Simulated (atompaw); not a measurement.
**PBE PAW (atompaw) dataset for Mn (Z = 25), scalar-relativistic all-electron reference.**

The input file (atompaw 4.2.0.5):

```
Mn 25
GGA-PBE scalarrelativistic loggrid 1500 logderivrange -3 5 201
4 4 3 0 0 0
4 0 1.5
4 1 0
3 2 5
0 0 0
c
c
c
v
c
c
v
v
2
2.55 2.50 1.90 1.40
y
0.35
n
y
0.45
n
y
-0.4
n
custom rrkj gramschmidtortho besselshape
3 0 troulliermartins
2.55
1.00
2.55
2.55
1.25
1.25
PWSCFOUT
UPFDX 0.0125d0 UPFXMIN -7.d0 UPFZMESH 25.d0
END
```

Command:

```bash
atompaw < Mn.input > Mn.log
```

Resulting log (summary file):

```
Completed calculations for Mn (AE)

 Exchange-correlation type: GGA, Perdew-Burke-Ernzerhof

 Radial integration grid is logarithmic
 r0 =   3.3078265E-04 h =   8.2695663E-03   n =      1500 rmax =   8.0000000E+01

 Scalar relativistic calculation

 AEatom converged in  29 iterations
   nz     =  25.00
   delta  =       6.569559679736E-17

 All Electron Orbital energies:
  n  l      occupancy      energy
  1  0      2.0000000E+00 -4.7285339E+02
  2  0      2.0000000E+00 -5.4963482E+01
  3  0      2.0000000E+00 -6.6003405E+00
  4  0      1.5000000E+00 -6.1590173E-01
  2  1      6.0000000E+00 -4.6602805E+01
  3  1      6.0000000E+00 -4.3013715E+00
  4  1      0.0000000E+00 -3.0421115E-01
  3  2      5.0000000E+00 -7.8362213E-01

 Total energy
   Total                    :    -2316.34455580208351

 ---
 Completed calculations for Mn (SC)

 Exchange-correlation type: GGA, Perdew-Burke-Ernzerhof

 Radial integration grid is logarithmic
 r0 =   3.3078265E-04 h =   8.2695663E-03   n =      1500 rmax =   8.0000000E+01

 Scalar relativistic calculation

 SCatom converged in   2 iterations
   nz     =  25.00
   delta  =       1.312245881364E-17

 Valence Electron Orbital energies:
  n  l      occupancy      energy
   4  0      1.5000000E+00 -6.1590173E-01
   4  1      0.0000000E+00 -3.0421115E-01
   3  2      5.0000000E+00 -7.8362213E-01

 Total energy
   Total                    :    -2316.34455580354961
   Valence                  :     -123.44901696613489

 PAW parameters:
       lmax =            2
         rc =    2.5644966740998760
        irc =         1084
   rc_shape =    2.5016494447015414
    rc_vloc =    1.9041069716468662
    rc_core =    1.4021082283324733
   Vloc: Norm-conserving Troullier-Martins with l= 3;e=   0.0000E+00
   Projector type: RRKJ pseudization + Gram-Schmidt ortho.
   Bessel compensation charge shape zeroed at   2.5016E+00

 Number of basis functions     6
 No.   n  nodes  l      Energy         Cp coeff         Occ
  1    4    3    0   -0.6159017E+00  0.1000000E+01  0.1500000E+01
  2  999    4    0    0.3500000E+00  0.9626911E+00  0.0000000E+00
  3    4    2    1   -0.3042111E+00  0.1000000E+01  0.0000000E+00
  4  999    3    1    0.4500000E+00  0.8629793E-02  0.0000000E+00
  5    3    0    2   -0.7836221E+00  0.1000000E+01  0.5000000E+01
  6  999    1    2   -0.4000000E+00 -0.6770026E-03  0.0000000E+00

 Eigenvalues of overlap operator (in the basis of projectors):
    1        2.15915512E-03
    2        1.23453527E-01
    3        4.23400430E-01
    4        1.19997329E+00
    5        9.84164271E+00
    6        1.25296091E+01

 Orbital leakage outside PAW augmentation regions
   orb  is_core?  %out_of_sphere
   1 0    T          -0.00
   2 0    T           0.00
   3 0    T           0.03
   4 0    F          58.79
   2 1    T           0.00
   3 1    T           0.14
   4 1    F          80.93
   3 2    F           5.04

 Summary of PAW energies
   Total valence energy     :   -123.44902110945830
   Smooth energy            :      7.32660513962944
   One center               :   -130.77562624908774
   Smooth kinetic           :     30.24861281930289
   Vloc energy              :    -11.76009844210198
   Smooth exch-corr         :    -12.60566524778807
   One-center xc            :    -91.06348842028056
```

Note: ghost state, extra bound levels that the all-electron valence spectrum of the same l lacks: s at -10.4 eV. A true bound ghost makes a file unfit for plane-wave use.

The run took about 2.7 s on one core of a shared server CPU.
